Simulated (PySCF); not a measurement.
Input for PySCF:
```python
from pyscf import gto, scf, dft

mol = gto.Mole()
mol.atom = '''
    B     0.64686960   -0.10291133    0.45305613
    N    -0.55721888    0.03055393   -0.10989607
    H     1.46895331    0.06731199   -0.42386957
    H    -0.80276915    0.23336716   -1.07213861
'''
mol.basis = 'aug-cc-pvdz'
mol.spin = 2
mol.verbose = 4
mol.build()

mf = dft.UKS(mol)
mf.xc = 'blyp'
mf.kernel()
```

**Question.** Give the nuclear repulsion energy at the level BLYP/aug-cc-pVDZ run with PySCF.

**Answer.** 22.9701 Eh

**Question.** What Mulliken (on the basis functions themselves) charges in atom order does BLYP/aug-cc-pVDZ give?

**Answer.** B1 -0.91, N2 0.25, H3 0.74, H4 -0.07. Mulliken charges are unreliable with diffuse functions such as those of this basis: the negative boron and positive nitrogen are an artefact, not the real polarity of the B–N bond.

**Question.** Give the total energy at the level BLYP/aug-cc-pVDZ.

**Answer.** -80.6341 Eh

**Question.** Estimate the HOMO energy that BLYP/aug-cc-pVDZ returns for this input.

**Answer.** -4.60 eV

**Question.** Give the dipole moment at the level BLYP/aug-cc-pVDZ.

**Answer.** 1.54 D

**Question.** What is the computed number of basis functions (BLYP/aug-cc-pVDZ)?

**Answer.** 64

These values belong to triplet iminoborane (HBNH), an excited state: the molecule's ground state is a closed-shell singlet. The SCF solution isn't shown to be the lowest triplet.
